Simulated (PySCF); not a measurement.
Several orderings of computed values.

Each SMILES stands for a single optimised conformer of the isolated species, non-relativistic unless stated. Electronic properties by PySCF.

Dipoles, sizes and rotational constants follow the conformer. The torsions of the flexible species, by atom-mapped SMILES:
- `[F:1][Si:2]([SiH3:3])([NH:4][SiH3:5])[NH:6][SiH3:7]`: F1–Si2–N4–Si5 -76°, F1–Si2–N6–Si7 51°
- `[CH3:1][O:2][SiH2:3][SiH:4]([SiH3:5])[SiH3:6]`: C1–O2–Si3–Si4 180°, O2–Si3–Si4–Si5 -63°
- `[OH:1][SiH2:2][CH2:3][SiH2:4][SiH2:5][SiH3:6]`: O1–Si2–C3–Si4 43°, Si2–C3–Si4–Si5 62°, C3–Si4–Si5–Si6 31°, H–O1–Si2–C3 51°
- `[SiH3:1][O:2][SiH2:3][CH:4]([SiH3:5])[SiH3:6]`: Si1–O2–Si3–C4 35°, O2–Si3–C4–Si5 -63°
- `[SiH3:1][CH2:2][Si@H:3]([SiH3:4])[O:5][SiH3:6]`: Si1–C2–Si3–Si4 175°, C2–Si3–O5–Si6 -19°
- `[CH3:1][O:2][SiH2:3][SiH2:4][SiH2:5][SiH3:6]`: C1–O2–Si3–Si4 180°, O2–Si3–Si4–Si5 2°, Si3–Si4–Si5–Si6 -41°
- `[CH3:1][Si:2]([SiH3:3])([SiH3:4])[SiH2:5][OH:6]`: C1–Si2–Si5–O6 179°, H–O6–Si5–Si2 -179°

The conformers of `FC[C@@H]1CN[Si@@H](F)N1` aren't listed.

(1) Rank by electronic spatial extent ⟨r²⟩ about the centre of nuclear charge, lowest first (wB97X-D/def2-SVPD at GFN2-xTB geometries).
A. `C1CS1`
B. `CP(C)(=NC)C`
C. `F[Si]([SiH3])(N[SiH3])N[SiH3]`
D. `CO[SiH2][SiH]([SiH3])[SiH3]`

(2) Rank by static isotropic polarisability, lowest first (wB97X-D/def2-SVPD at GFN2-xTB geometries).
A. `O[SiH2]C[SiH2][SiH2][SiH3]`
B. `CO[SiH2][SiH2][SiH2][SiH3]`
C. `[SiH3]C[Si@H]([SiH3])O[SiH3]`
D. `[SiH3]O[SiH2]C([SiH3])[SiH3]`
E. `[SiH2]([SiH]([SiH3])[SiH3])OC`

(3) Give the two extremes of that set as polarisability volumes in Å³.

(4) Rank by dipole moment, highest first (wB97X-D/def2-SVPD at GFN2-xTB geometries).
A. `[SiH3]O[SiH2]C([SiH3])[SiH3]`
B. `CO[SiH2][SiH]([SiH3])[SiH3]`
C. `O[SiH2]C[SiH2][SiH2][SiH3]`
D. `[Si](N[SiH3])(F)(N[SiH3])[SiH3]`
E. `CN=P(C)(C)C`

(5) By how much do the two ends of that ranking differ?

(6) Rank by HOMO energy, highest first (wB97X-D/def2-SVPD at GFN2-xTB geometries).
A. `[SiH3]O[SiH2]C([SiH3])[SiH3]`
B. `F[Si]([SiH3])(N[SiH3])N[SiH3]`
C. `C[Si]([SiH3])([SiH3])[SiH2]O`
D. `FC[C@@H]1CN[Si@@H](F)N1`
E. `C([SiH2][SiH2][SiH3])[SiH2]O`
F. `CN=P(C)(C)C`
G. `CO[SiH2][SiH]([SiH3])[SiH3]`

(7) Rank by smallest rotational constant, highest first (GFN2-xTB).
A. `F[Si]([SiH3])(N[SiH3])N[SiH3]`
B. `C[Si]([SiH3])([SiH3])[SiH2]O`
C. `C1SC1`
D. `CN=P(C)(C)C`

(8) Rank by lowest singlet excitation, lowest first (TDDFT wB97X-D/def2-SVPD at GFN2-xTB geometries).
A. `CO[SiH2][SiH]([SiH3])[SiH3]`
B. `CN=P(C)(C)C`
C. `[SiH3]O[SiH2]C([SiH3])[SiH3]`
D. `C1CS1`
E. `[SiH2]([Si](C)([SiH3])[SiH3])O`
F. `FC[C@@H]1CN[Si@@H](F)N1`
G. `C([SiH2]O)[SiH2][SiH2][SiH3]`

Answers

(1) A (199 bohr²), B (828 bohr²), D (1844 bohr²), C (2066 bohr²).

(2) D (117.6 au), C (123.5 au), A (127.4 au), B (131.5 au), E (134.4 au).

(3) `[SiH3]O[SiH2]C([SiH3])[SiH3]`: 17.42 Å³; `CO[SiH2][SiH]([SiH3])[SiH3]`: 19.92 Å³.

(4) E (3.39 D), D (2.19 D), C (1.62 D), B (1.26 D), A (0.64 D).

(5) By 2.75 D, between `CN=P(C)(C)C` and `[SiH3]O[SiH2]C([SiH3])[SiH3]`.

(6) F (-7.49 eV), D (-8.55 eV), B (-9.48 eV), C (-9.62 eV), G (-9.82 eV), E (-9.98 eV), A (-10.17 eV).

(7) C (8.166 GHz), D (2.024 GHz), B (0.868 GHz), A (0.584 GHz).

(8) D (4.95 eV), B (5.53 eV), E (6.08 eV), A (6.38 eV), F (6.49 eV), G (6.76 eV), C (7.29 eV).

Run times: 10 timed runs behind this (TDDFT wB97X-D/def2-SVPD; inputs of 7 to 18 atoms) needed 4.5 s to 2 min of wall time each (median 66 s), on one thread of various AMD EPYC, Arm Neoverse and Intel Xeon processors (where recorded). Some hosts were shared with other jobs.
